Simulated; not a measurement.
All-electron atom: the curium ion Cm4+ in [Xe] 4f14 5d10 5f6 6s1.75 6p6 7p0.25 (fractional occupations, a model configuration). All-electron calculation, Dirac Kohn-Sham, BLYP, spin-unpolarised, spherical densities, finite nucleus; open shells fill j = l - 1/2 first; Fermi nuclear charge, rms radius 5.8153 fm. Program: a radial shooting solver on a logarithmic mesh with Libxc functionals.

Unscreened Slater integrals over Kohn-Sham orbitals (hartree). Large and small components are both included. Empty in this configuration: 5f7/2.

\begin{tabular}{lr}
integral & value \\ \hline
F0(7p1/2,7p1/2) & 0.27879 \\
F0(7p1/2,5f5/2) & 0.35281 \\
G2(7p1/2,5f5/2) & 0.022491 \\
F0(7p1/2,6p3/2) & 0.33596 \\
G2(7p1/2,6p3/2) & 0.031013 \\
F0(7p1/2,6p1/2) & 0.34259 \\
G0(7p1/2,6p1/2) & 0.018817 \\
F0(7p1/2,5f7/2) & 0.35200 \\
G4(7p1/2,5f7/2) & 0.021299 \\
F0(5f5/2,5f5/2) & 0.79920 \\
F2(5f5/2,5f5/2) & 0.40048 \\
F4(5f5/2,5f5/2) & 0.26236 \\
F0(5f5/2,6p3/2) & 0.61779 \\
F2(5f5/2,6p3/2) & 0.26818 \\
G2(5f5/2,6p3/2) & 0.16305 \\
G4(5f5/2,6p3/2) & 0.12331 \\
F0(5f5/2,6p1/2) & 0.68011 \\
G2(5f5/2,6p1/2) & 0.22776 \\
F0(5f5/2,5f7/2) & 0.79035 \\
F2(5f5/2,5f7/2) & 0.39579 \\
F4(5f5/2,5f7/2) & 0.25914 \\
G2(5f5/2,5f7/2) & 0.39525 \\
G4(5f5/2,5f7/2) & 0.25885 \\
G6(5f5/2,5f7/2) & 0.19027 \\
F0(6p3/2,6p3/2) & 0.54152 \\
F2(6p3/2,6p3/2) & 0.29809 \\
F0(6p3/2,6p1/2) & 0.57477 \\
G2(6p3/2,6p1/2) & 0.29480 \\
F0(6p3/2,5f7/2) & 0.61425 \\
F2(6p3/2,5f7/2) & 0.27055 \\
G2(6p3/2,5f7/2) & 0.16952 \\
G4(6p3/2,5f7/2) & 0.12741 \\
F0(6p1/2,6p1/2) & 0.61866 \\
F0(6p1/2,5f7/2) & 0.67527 \\
G4(6p1/2,5f7/2) & 0.17063 \\
F0(5f7/2,5f7/2) & 0.78180 \\
F2(5f7/2,5f7/2) & 0.39150 \\
F4(5f7/2,5f7/2) & 0.25626 \\
F6(5f7/2,5f7/2) & 0.18831 \\
\end{tabular}

The run behind this needed 0.2 s on one thread (processor not recorded).
